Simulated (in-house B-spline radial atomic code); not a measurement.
The outermost shell (largest non-relativistic mean radius) with and without relativity; Dirac values are averaged over j. Computed with an all-electron radial atomic-structure program (B-spline basis): non-relativistic Hartree-Fock and Dirac-Hartree-Fock, averages of the configuration (point nuclei without relativity, finite nuclei with it).

```csv
ion,configuration,outermost shell,radius non-relativistic (bohr),radius Dirac (bohr),radius change (%),level non-relativistic (eV),level Dirac (eV),spin-orbit splitting (eV)
Ar,[Ne] 3s2 3p6,3p,1.663,1.6621,-0.049254,-16.082,-16.064,0.20594
Ba,[Xe] 6s2,6s,5.2568,5.0834,-3.299,-4.287,-4.4402,-
Os,[Xe] 4f14 5d6 6s2,6s,3.6037,3.1731,-11.95,-6.556,-7.867,-
Rn,[Xe] 4f14 5d10 6s2 6p6,6p,2.5434,2.4688,-2.934,-11.647,-11.868,4.2546
Ra,[Rn] 7s2,7s,5.5739,5.0328,-9.707,-4.048,-4.5233,-
Ts,[Rn] 5f14 6d10 7s2 7p5,7p,2.9825,2.8222,-5.3754,-9.574,-10.781,9.8208
```

Cost: 12 timed runs behind this took 0.06 to 3.8 s of wall time each (median 0.61 s), on one thread (processor not recorded).
